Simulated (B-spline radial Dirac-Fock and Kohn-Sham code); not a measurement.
## Magnetic form factor of the 4d shell of Sg⁶²⁺

System: seaborgium as Sg⁶²⁺ in the configuration [Kr] 4d8 (predicted ground configuration).

The run's input, task.json:

```json
{"items": [{
  "Z": 106,
  "q": 62,
  "cfg": [[1, 0, 2], [2, 0, 2], [2, 1, 6], [3, 0, 2], [3, 1, 6], [3, 2, 10], [4, 0, 2], [4, 1, 6], [4, 2, 8]],
  "A": 269,
  "rrms": 5.9666,
  "do": ["scatter"],
  "s": [0.0, 0.07, 0.09, 0.1, 0.12, 0.15, 0.17, 0.21, 0.24, 0.29, 0.34, 0.41, 0.48, 0.57, 0.67, 0.8, 0.95, 1.12, 1.33, 1.57, 1.86, 2.2, 2.61],
  "pz": [0, 0.1, 0.2, 0.3, 0.4, 0.5, 0.6, 0.8, 1.0, 1.2, 1.4, 1.6, 1.8, 2.0, 2.5, 3.0, 4.0, 5.0, 7.0, 10.0, 15.0, 20.0, 30.0, 40.0, 60.0, 100.0],
  "hv_scatter": [2000, 10000, 17479.3, 20000, 30000, 100000, 200000, 500000]
}]}
```

Launch: `python xray_run.py task.json out`

Model: Dirac-Fock orbitals of the configuration average with a finite nucleus. Program: an atomic code on a B-spline grid. ⟨j_K⟩ is the integral of the 4d radial density with the spherical Bessel function j_K(4πsr), s = sin θ/λ.

| s (Å⁻¹) | ⟨j0⟩ | ⟨j2⟩ | ⟨j4⟩ |
| --- | --- | --- | --- |
| 0 | 1.0000 | 0.0000 | 0.0000 |
| 0.07 | 0.9973 | 0.0011 | 0.0000 |
| 0.09 | 0.9955 | 0.0018 | 0.0000 |
| 0.1 | 0.9944 | 0.0022 | 0.0000 |
| 0.12 | 0.9920 | 0.0032 | 0.0000 |
| 0.15 | 0.9875 | 0.0050 | 0.0000 |
| 0.17 | 0.9840 | 0.0064 | 0.0000 |
| 0.21 | 0.9756 | 0.0097 | 0.0000 |
| 0.24 | 0.9683 | 0.0126 | 0.0001 |
| 0.29 | 0.9540 | 0.0182 | 0.0001 |
| 0.34 | 0.9372 | 0.0248 | 0.0002 |
| 0.41 | 0.9099 | 0.0354 | 0.0005 |
| 0.48 | 0.8783 | 0.0475 | 0.0009 |
| 0.57 | 0.8323 | 0.0648 | 0.0017 |
| 0.67 | 0.7751 | 0.0857 | 0.0031 |
| 0.8 | 0.6935 | 0.1143 | 0.0059 |
| 0.95 | 0.5935 | 0.1471 | 0.0109 |
| 1.12 | 0.4788 | 0.1809 | 0.0191 |
| 1.33 | 0.3446 | 0.2132 | 0.0328 |
| 1.57 | 0.2130 | 0.2331 | 0.0525 |

Radial moments of the shell: ⟨r²⟩ = 0.07578, ⟨r⁴⟩ = 0.008396, ⟨r⁶⟩ = 0.001217 in powers of bohr.

Values without a named source are computed, but for edge energies of neutral atoms, which are taken from tables.
